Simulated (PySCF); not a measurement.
PySCF input (TPSSh/def2-TZVPD):

```python
from pyscf import gto, scf, dft

mol = gto.M(
    atom='''
    B    -0.00000000   -0.00000000   -0.58802645
    N     0.00000000    0.00000000    0.67320420
    H    -0.00000000   -0.00000000   -1.77229712
    ''',
    basis='def2-tzvpd',
    charge=-1,
    spin=0,
    verbose=4,
)

mf = dft.RKS(mol, xc='tpssh').density_fit(auxbasis='def2-universal-jkfit')
mf.grids.level = 3
mf.conv_tol = 1e-9
mf.max_cycle = 100
mf.max_memory = 1500
mf.kernel()
if not mf.converged:
    mf = mf.newton()
    mf.kernel(mf.make_rdm1())
mf.analyze()
```

Output:

```
PySCF version 2.14.0

[INPUT] verbose = 4
[INPUT] num. atoms = 3
[INPUT] num. electrons = 14
[INPUT] charge = -1
[INPUT] spin (= nelec alpha-beta = 2S) = 0
[INPUT] symmetry False subgroup None
[INPUT] Mole.unit = angstrom
[INPUT] Symbol           X                Y                Z      unit          X                Y                Z       unit  Magmom
[INPUT]  1 B      0.000000000000   0.000000000000  -0.588026450000 AA    0.000000000000   0.000000000000  -1.111208944500 Bohr   0.0
[INPUT]  2 N      0.000000000000   0.000000000000   0.673204200000 AA    0.000000000000   0.000000000000   1.272171563907 Bohr   0.0
[INPUT]  3 H      0.000000000000   0.000000000000  -1.772297120000 AA    0.000000000000   0.000000000000  -3.349156168155 Bohr   0.0

nuclear repulsion = 18.4339305272443
number of shells = 31
number of NR pGTOs = 115
number of NR cGTOs = 83
basis = def2-tzvpd
ecp = {}

******** <class 'pyscf.df.df_jk.DFRKS'> ********
method = DFRKS
initial guess = minao
damping factor = 0
level_shift factor = 0
DIIS = <class 'pyscf.scf.diis.CDIIS'>
diis_start_cycle = 1
diis_space = 8
diis_damp = 0
SCF conv_tol = 1e-09
SCF conv_tol_grad = None
SCF max_cycles = 100
direct_scf = False
XC library pyscf.dft.libxc version 7.1.2
    S. Lehtola, C. Steigemann, M. J. T. Oliveira, and M. A. L. Marques,  SoftwareX 7, 1–5 (2018)
XC functionals = tpssh
    V. N. Staroverov, G. E. Scuseria, J. Tao, and J. P. Perdew,  J. Chem. Phys. 119, 12129 (2003)
radial grids:
    Treutler-Ahlrichs [JCP 102, 346 (1995); DOI:10.1063/1.469408] (M4) radial grids

becke partition: Becke, JCP 88, 2547 (1988); DOI:10.1063/1.454033
pruning grids: <function nwchem_prune>
grids dens level: 3
symmetrized grids: False
atomic radii adjust function: <function treutler_atomic_radii_adjust>
small_rho_cutoff = 0
Set gradient conv threshold to 3.16228e-05
Initial guess from minao.
tot grids = 37760
******** <class 'pyscf.df.df.DF'> ********
auxbasis = def2-universal-jkfit
init E= -80.1450986985294
  HOMO = -0.337868052356811  LUMO = -0.0372581282759055  gap/eV = 8.18001
cycle= 1 E= -80.0510178306953  delta_E= 0.0941  |g|= 0.775  |ddm|= 1.89
  HOMO = 0.151005218989409  LUMO = 0.213391622869762  gap/eV = 1.69762
cycle= 2 E= -76.6716400798649  delta_E= 3.38  |g|= 2.47  |ddm|=  157
  HOMO = -0.0593762619272797  LUMO = 0.139991643460776  gap/eV = 5.42508
cycle= 3 E= -80.176841265809  delta_E= -3.51  |g|= 0.398  |ddm|=  157
  HOMO = -0.0391981979934671  LUMO = 0.139097029965855  gap/eV = 4.85166
cycle= 4 E= -80.2155822135709  delta_E= -0.0387  |g|= 0.187  |ddm|= 0.684
  HOMO = 0.00355200669028472  LUMO = 0.147045471578252  gap/eV = 3.90466
cycle= 5 E= -80.2262755537583  delta_E= -0.0107  |g|= 0.0572  |ddm|= 0.497
  HOMO = 0.00286332638145533  LUMO = 0.147943473279261  gap/eV = 3.94783
cycle= 6 E= -80.2269661614358  delta_E= -0.000691  |g|= 0.0175  |ddm|= 0.137
  HOMO = 0.00397736983340175  LUMO = 0.148069062729064  gap/eV = 3.92093
cycle= 7 E= -80.2270446039264  delta_E= -7.84e-05  |g|= 0.00439  |ddm|= 0.0227
  HOMO = 0.00454466182957444  LUMO = 0.148189636872337  gap/eV = 3.90878
cycle= 8 E= -80.2270495636865  delta_E= -4.96e-06  |g|= 0.000229  |ddm|= 0.0111
  HOMO = 0.00451893860592434  LUMO = 0.148174648265758  gap/eV = 3.90907
cycle= 9 E= -80.2270495815518  delta_E= -1.79e-08  |g|= 8.2e-05  |ddm|= 0.000962
  HOMO = 0.00452959227960667  LUMO = 0.148176308343636  gap/eV = 3.90883
cycle= 10 E= -80.2270495832126  delta_E= -1.66e-09  |g|= 3.5e-06  |ddm|= 0.000235
  HOMO = 0.00452946168732561  LUMO = 0.148176066161747  gap/eV = 3.90882
cycle= 11 E= -80.2270495832155  delta_E= -2.96e-12  |g|= 2.16e-07  |ddm|= 8.9e-06
  HOMO = 0.00452957696104061  LUMO = 0.148176071987084  gap/eV = 3.90882
Extra cycle  E= -80.2270495832159  delta_E= -3.41e-13  |g|= 4.58e-07  |ddm|= 2.11e-06
converged SCF energy = -80.2270495832159
**** SCF Summaries ****
Total Energy =                         -80.227049583215859
Nuclear Repulsion Energy =              18.433930527244257
One-electron Energy =                 -148.133335468071152
Two-electron Energy =                   49.472355357611029
Two-electron Coulomb Energy =           60.962015178506221
DFT Exchange-Correlation Energy =      -11.489659820895190
HOMO-LUMO gap [eV] =                     3.908820226573681
**** MO energy ****
MO #1   energy= -13.9420237639746  occ= 2
MO #2   energy= -6.39860791781575  occ= 2
MO #3   energy= -0.468628164869655 occ= 2
MO #4   energy= -0.203135193532075 occ= 2
MO #5   energy= -0.0257828492323018 occ= 2
MO #6   energy= 0.00452957696104052 occ= 2
MO #7   energy= 0.00452957696104061 occ= 2
MO #8   energy= 0.148176071987084  occ= 0
MO #9   energy= 0.20788279666333   occ= 0
MO #10  energy= 0.219471473288332  occ= 0
MO #11  energy= 0.219471473288334  occ= 0
MO #12  energy= 0.290313521358199  occ= 0
MO #13  energy= 0.291623435983077  occ= 0
MO #14  energy= 0.291623438653301  occ= 0
MO #15  energy= 0.30798968088516   occ= 0
MO #16  energy= 0.307989680885169  occ= 0
MO #17  energy= 0.328435743560556  occ= 0
MO #18  energy= 0.35914405956982   occ= 0
MO #19  energy= 0.359144059569825  occ= 0
MO #20  energy= 0.369383979506464  occ= 0
MO #21  energy= 0.390929717587404  occ= 0
MO #22  energy= 0.454481353015325  occ= 0
MO #23  energy= 0.454481353015337  occ= 0
MO #24  energy= 0.582933093984947  occ= 0
MO #25  energy= 0.595019237183323  occ= 0
MO #26  energy= 0.59501926808637   occ= 0
MO #27  energy= 0.653694011735778  occ= 0
MO #28  energy= 0.669388365160079  occ= 0
MO #29  energy= 0.669388365160096  occ= 0
MO #30  energy= 0.748831215987908  occ= 0
MO #31  energy= 0.776001169595886  occ= 0
MO #32  energy= 0.776001300227549  occ= 0
MO #33  energy= 0.798259174569967  occ= 0
MO #34  energy= 0.810910035138245  occ= 0
MO #35  energy= 0.810910035138252  occ= 0
MO #36  energy= 0.86170886002099   occ= 0
MO #37  energy= 0.922780169115166  occ= 0
MO #38  energy= 0.922780169115178  occ= 0
MO #39  energy= 1.09132786193393   occ= 0
MO #40  energy= 1.32020170075383   occ= 0
MO #41  energy= 1.32630823843915   occ= 0
MO #42  energy= 1.32630823843916   occ= 0
MO #43  energy= 1.44086432795739   occ= 0
MO #44  energy= 1.58239888603499   occ= 0
MO #45  energy= 1.58239927870058   occ= 0
MO #46  energy= 1.61426481453553   occ= 0
MO #47  energy= 1.75716498852962   occ= 0
MO #48  energy= 1.75716498852963   occ= 0
MO #49  energy= 1.9908311520489    occ= 0
MO #50  energy= 1.99083115204892   occ= 0
MO #51  energy= 2.05913672740333   occ= 0
MO #52  energy= 2.05913672740335   occ= 0
MO #53  energy= 2.08314015079449   occ= 0
MO #54  energy= 2.17629028328741   occ= 0
MO #55  energy= 2.17629053172294   occ= 0
MO #56  energy= 2.18299061387553   occ= 0
MO #57  energy= 2.20719493740462   occ= 0
MO #58  energy= 2.20719562151771   occ= 0
MO #59  energy= 2.39998811427606   occ= 0
MO #60  energy= 2.39998811427608   occ= 0
MO #61  energy= 2.57097288054848   occ= 0
MO #62  energy= 2.73359200184912   occ= 0
MO #63  energy= 2.73359200184913   occ= 0
MO #64  energy= 2.87111905667915   occ= 0
MO #65  energy= 3.05720565080951   occ= 0
MO #66  energy= 3.05720565080956   occ= 0
MO #67  energy= 3.39235092746006   occ= 0
MO #68  energy= 3.75648504753726   occ= 0
MO #69  energy= 4.23770406854111   occ= 0
MO #70  energy= 4.28293988438219   occ= 0
MO #71  energy= 4.2829398843822    occ= 0
MO #72  energy= 4.60411786148213   occ= 0
MO #73  energy= 4.60412783019127   occ= 0
MO #74  energy= 5.02552488515474   occ= 0
MO #75  energy= 5.02555739670663   occ= 0
MO #76  energy= 5.08560620108524   occ= 0
MO #77  energy= 5.08560620108525   occ= 0
MO #78  energy= 5.36857700231566   occ= 0
MO #79  energy= 5.36857700231567   occ= 0
MO #80  energy= 5.42302106465982   occ= 0
MO #81  energy= 5.94913491064376   occ= 0
MO #82  energy= 15.0269825345318   occ= 0
MO #83  energy= 32.3884704788126   occ= 0
 ** Mulliken pop on meta-lowdin orthogonal AOs  **
 ** Mulliken pop  **
pop of  0 B 1s            1.99977
pop of  0 B 2s            0.82794
pop of  0 B 3s            0.00597
pop of  0 B 4s            0.00111
pop of  0 B 5s            0.00213
pop of  0 B 6s            0.00119
pop of  0 B 2px           0.81143
pop of  0 B 2py           0.81143
pop of  0 B 2pz           0.89815
pop of  0 B 3px           0.00584
pop of  0 B 3py           0.00584
pop of  0 B 3pz           0.02256
pop of  0 B 4px           0.00348
pop of  0 B 4py           0.00348
pop of  0 B 4pz           0.00099
pop of  0 B 3dxy          0.00000
pop of  0 B 3dyz          0.00223
pop of  0 B 3dz^2         0.00102
pop of  0 B 3dxz          0.00223
pop of  0 B 3dx2-y2       0.00000
pop of  0 B 4dxy          0.00000
pop of  0 B 4dyz          0.00001
pop of  0 B 4dz^2         0.00073
pop of  0 B 4dxz          0.00001
pop of  0 B 4dx2-y2       0.00000
pop of  0 B 5dxy          0.00000
pop of  0 B 5dyz          0.00115
pop of  0 B 5dz^2         0.00455
pop of  0 B 5dxz          0.00115
pop of  0 B 5dx2-y2       0.00000
pop of  0 B 4f-3          0.00000
pop of  0 B 4f-2          0.00000
pop of  0 B 4f-1          0.00019
pop of  0 B 4f+0          0.00240
pop of  0 B 4f+1          0.00019
pop of  0 B 4f+2          0.00000
pop of  0 B 4f+3          0.00000
pop of  1 N 1s            1.99995
pop of  1 N 2s            1.54505
pop of  1 N 3s            0.02166
pop of  1 N 4s            0.00319
pop of  1 N 5s            0.00069
pop of  1 N 6s            0.00007
pop of  1 N 2px           1.16964
pop of  1 N 2py           1.16964
pop of  1 N 2pz           1.61019
pop of  1 N 3px           0.00291
pop of  1 N 3py           0.00291
pop of  1 N 3pz           0.00793
pop of  1 N 4px           0.00091
pop of  1 N 4py           0.00091
pop of  1 N 4pz           0.00106
pop of  1 N 3dxy          0.00000
pop of  1 N 3dyz          0.00059
pop of  1 N 3dz^2         0.00778
pop of  1 N 3dxz          0.00059
pop of  1 N 3dx2-y2       0.00000
pop of  1 N 4dxy          0.00000
pop of  1 N 4dyz          0.00038
pop of  1 N 4dz^2         0.00061
pop of  1 N 4dxz          0.00038
pop of  1 N 4dx2-y2       0.00000
pop of  1 N 5dxy          0.00000
pop of  1 N 5dyz          0.00041
pop of  1 N 5dz^2         0.00025
pop of  1 N 5dxz          0.00041
pop of  1 N 5dx2-y2       0.00000
pop of  1 N 4f-3          0.00000
pop of  1 N 4f-2          0.00000
pop of  1 N 4f-1          0.00004
pop of  1 N 4f+0          0.00089
pop of  1 N 4f+1          0.00004
pop of  1 N 4f+2          0.00000
pop of  1 N 4f+3          0.00000
pop of  2 H 1s            1.02868
pop of  2 H 2s            0.00173
pop of  2 H 3s            0.00065
pop of  2 H 2px           0.00024
pop of  2 H 2py           0.00024
pop of  2 H 2pz           0.00075
pop of  2 H 3px           0.00055
pop of  2 H 3py           0.00055
pop of  2 H 3pz           0.00037
 ** Mulliken atomic charges  **
charge of    0B =     -0.41719
charge of    1N =     -0.54906
charge of    2H =     -0.03375

WARN: System has nonzero charge -1; the dipole moment is origin-dependent.
Location of origin: [0. 0. 0.]

Dipole moment(X, Y, Z, Debye):  0.00000, -0.00000, -2.33530
```

It need not be the lowest isomer of its formula. Whether it binds its extra electron was not tested at this geometry.
